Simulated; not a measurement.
A nudged elastic band was laid between two geometries of FH₅SSi₂ (9 atoms, charge 0, multiplicity 1).

Level of theory: RKS PBE0-D4/def2-SVP.

```
movable images  : 5
climbing image  : yes
spring          : 5.0 eV/Å²
optimiser       : quadratic models (default)
start path      : through a guess of the saddle point
force threshold : 0.05 eV/Å
iteration limit : 60
end points      : relaxed
```

First end point:

```xyz
9
Properties=species:S:1:pos:R:3
Si -1.024 -0.078 -0.317
F -1.282 -1.491 -1.090
S -0.784 1.536 -1.693
H 0.462 1.176 -2.076
H -2.260 0.260 0.441
Si 0.904 -0.322 0.984
H 1.083 0.903 1.820
H 2.077 -0.459 0.065
H 0.823 -1.525 1.867
```

Last end point:

```xyz
9
Properties=species:S:1:pos:R:3
Si -0.725 -0.070 -0.420
F -1.034 -1.483 -1.177
S -0.029 1.410 -1.790
H -1.240 1.655 -2.338
H -2.023 0.361 0.172
Si 0.989 -0.415 1.140
H 1.234 0.853 1.892
H 2.235 -0.820 0.423
H 0.593 -1.492 2.098
```

(1) What changes between the two ends?

(2) Give the energies along the band, and the barrier.

(3) What is the geometry of the highest image?

(4) What are the harmonic wavenumbers there?

## Answers

(1) No bond is made or broken.

(2) The run converged. The highest image is number 3 of 0 to 6, 3.0 kcal/mol above the first end and 2.5 kcal/mol above the last; the last end lies 0.5 kcal/mol above the first. A vibrational analysis at the climbing image gives one clearly imaginary mode, 216i cm⁻¹: a first-order saddle point.

| image | path coordinate (Å) | energy (kcal/mol) |
| --- | --- | --- |
| 0 | 0.00 | 0.0 |
| 1 | 0.49 | 0.6 |
| 2 | 0.98 | 2.1 |
| 3 | 1.47 | 3.0 |
| 4 | 1.93 | 2.3 |
| 5 | 2.39 | 1.1 |
| 6 | 2.85 | 0.5 |

(3) 
```xyz
9
Properties=species:S:1:pos:R:3:forces:R:3
Si -0.864 -0.030 -0.298 0.00 0.01 -0.02
F -0.974 -1.307 -1.307 0.00 0.00 0.00
S -0.539 1.701 -1.539 0.00 -0.03 -0.01
H -0.561 0.941 -2.657 0.00 0.01 0.02
H -2.164 0.076 0.427 0.00 0.00 0.01
Si 0.977 -0.315 1.121 0.00 0.01 0.00
H 1.148 0.942 1.912 0.00 0.00 0.00
H 2.192 -0.545 0.284 0.00 0.00 0.00
H 0.785 -1.463 2.058 0.00 0.00 0.00
```

(4) 216i, 107, 118, 173, 228, 402, 490, 520, 545, 687, 778, 805, 864, 903, 926, 932, 2221, 2233, 2235, 2245, 2710 cm⁻¹.

The run took 2.5 min on 2 threads of Arm Neoverse V2, with other jobs on the host, peak memory 0.19 GiB.
